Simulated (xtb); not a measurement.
Species: C₂H₂OSi, SMILES `C#C[Si]O` (charge 0, multiplicity 3).

Problem. Give a relaxed geometry from xtb with GFN2-xTB.

Solution. Several could match; the one computed here: the end point of this relaxation (other conformers can exist; outside a Z-matrix the atoms follow the SMILES, hydrogens last).
Z-matrix (Å, degrees):
```
C
C 1 1.2174
H 2 1.0501 1 173.78
Si 1 1.8025 2 169.26 3 161.93
O 4 1.6372 1 123.16 2 161.69
H 5 0.9577 4 122.53 1 -65.00
```
